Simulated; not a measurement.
input.yaml

```yaml
crystal:
  periodic: [false, false, false]
  atoms:
    - { symbol: Zr, position_ang: [0.0, 0.0, 0.0] }
    - { symbol: Cl, position_ang: [0.0, 0.0, 2.77] }
    - { symbol: F, position_ang: [1.8671, 0.0, -0.6593] }
    - { symbol: F, position_ang: [-0.9326, 1.6157, -0.6593] }
    - { symbol: F, position_ang: [-0.9326, -1.6157, -0.6593] }
    - { symbol: O, position_ang: [0.0, 0.0, 4.66] }
    - { symbol: H, position_ang: [-0.5144, -0.8011, 4.9971] }
magnetization:
  spin_polarized: true
  initial_magnetization: 1
basis:
  gaussian: { orbitals: def2-SVP }
hamiltonian:
  xc: blyp
  dispersion: d4
relax:
  f_tol: 0.15
  max_steps: 25
  restrain:
    - { distance: [1, 5], at: 2.79, k: 30.0 }
    - { distance: [0, 1], at: 2.52, k: 30.0 }
output:
  orbitals: {}
```

Launched with:

```bash
$ dft run input.yaml --threads 4 --pin off --max-ram 5120MiB --backend cpu --events-out ev --progress --plain --runs-dir out
```

Hardware: 4 threads of Arm Neoverse V2, with other jobs on the host.

Question: Roughly how long does this run take, and how much memory?

Answer: 25 s, with a peak of 0.27 GiB, for 5 ionic steps.
